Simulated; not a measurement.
Zn, configuration [Ar] 3d9 4s2 4p1 (not the ground configuration). All-electron calculation, Dirac Kohn-Sham, BLYP, spin-unpolarised, spherical densities, finite nucleus; open shells are shared between the two j in proportion to 2j + 1; Fermi nuclear charge, rms radius 3.9283 fm. Program: a radial shooting solver on a logarithmic mesh with Libxc functionals.

X-ray form factor f0, the Fourier transform of the density (f0(0) = 30):

sin(theta)/lambda (1/angstrom),f0 (electrons)
0.05,29.289
0.1,27.635
0.15,25.717
0.2,23.836
0.25,22.055
0.3,20.370
0.4,17.260
0.5,14.543
0.6,12.291
0.8,9.177
1,7.451
1.25,6.274
1.5,5.471
2,4.068

Run time: the run behind this took 0.17 s (wall time) on one thread of Arm Neoverse N1. The host was shared with other jobs, which can slow a run.
